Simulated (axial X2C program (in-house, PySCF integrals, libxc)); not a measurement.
FrO⁺: from the spin-free to the two-component result

Computed with an axial X2C code built on PySCF integrals. Spin-free means the one-electron spin-free X2C Hamiltonian; two-component (2c) means X2C with spin–orbit coupling and atomic mean-field two-electron Coulomb and Gaunt terms, so the difference of the two also holds small scalar two-electron terms. Basis: Fr dyall-cv3z [16s18p12d6f1g], O dyall-av3z [7s6p3d2f] (cores contracted in-house); Gaussian nuclei, density fitting, unrestricted open shells. Masses: Fr 223.020 u, O 15.995 u.

Spin-free state: M_S = 1, Λ = 0 (beyond evenly filled blocks: π+α, π-α); fragments Fr+ + O.

```csv
level,Re (Å),ωe (cm⁻¹),De (eV),μ (D)
PBE0,3.461,81.7,0.119,-0.58
HF,3.653,65.3,0.085,-0.78
MP2,3.493,81.1,0.116,n/a
CCSD,3.504,80.8,0.119,n/a
CCSD(T),3.492,82.2,0.103,n/a
PW91,3.456,83.1,0.136,-0.52
```

Correlated methods: 14 electrons correlated (number of frozen shells: Fr 5 s, 4 p, 3 d, 1 f; O 1 s), 296 virtual spin orbitals or spinors in MP2, 90 natural virtuals in coupled cluster.

Dipoles are positive if O is the positive end and refer to the centre of mass.

Two-component determinant lowest at the distance of the search:

Ω = 1 (⟨Sz⟩ = 1.00, ⟨Lz⟩ = 0.00 at HF); fragments Fr+ + O.

```json
{"level": "PBE0", "Re (Å)": "3.458", "ωe (cm⁻¹)": "81.9", "De (eV)": "0.120", "μ (D)": "-0.57"}
{"level": "HF", "Re (Å)": "3.658", "ωe (cm⁻¹)": "64.8", "De (eV)": "0.085", "μ (D)": "-0.78"}
{"level": "MP2", "Re (Å)": "3.495", "ωe (cm⁻¹)": "80.7", "De (eV)": "0.113", "μ (D)": "n/a"}
{"level": "CCSD", "Re (Å)": "3.505", "ωe (cm⁻¹)": "80.4", "De (eV)": "0.117", "μ (D)": "n/a"}
{"level": "CCSD(T)", "Re (Å)": "3.493", "ωe (cm⁻¹)": "81.8", "De (eV)": "0.096", "μ (D)": "n/a"}
{"level": "PW91", "Re (Å)": "3.451", "ωe (cm⁻¹)": "83.4", "De (eV)": "0.137", "μ (D)": "-0.50"}
```

Task: From the two tables, how do the constants change at the CCSD(T) level (2c against spin-free)?

Result: At the CCSD(T) level Re goes up by 0.001 Å and ωe falls by 0.4 cm⁻¹; De changes by -0.007 eV.

Occupations by symmetry block were frozen at the best pattern of an incomplete PBE0 search. De is counted from the lowest determinant-based energies of the atoms at the same level, without counterpoise correction. Density functionals use the spin component along the axis (collinear). CCSD and (T) use frozen natural virtuals with an MP2 correction for the truncation; (T) itself is uncorrected, so its De runs slightly low. The 2c atoms are single determinants rather than J levels; their spin–orbit lowering is only partly caught, and De is too large by that part. This holds for PBE0, PW91. Other states lie close and PBE0, whose exact exchange favours high spin, may order them wrongly; the determinant shown need not be the ground state. The nearest other spin-free determinant of the search, M_S = 1, Λ = 1, lies 0.32 eV up at the distance of the search. Without a current term, density functionals place determinants with orbital angular momentum somewhat too high. With several unpaired electrons one determinant need not be a pure state. Open-shell Ω = 0 determinants with evenly filled partner blocks cannot be reached by this program, so the Ω shown need not be the lowest component. This is the Ω = 1 component of a π² triplet; the 0⁺ component is not one determinant and can lie lowest.

Time and hardware: 10 timed runs behind this (inputs of 2 atoms) took 2.6 to 44 s of wall time each (median 8 s), on one thread (processor not recorded).
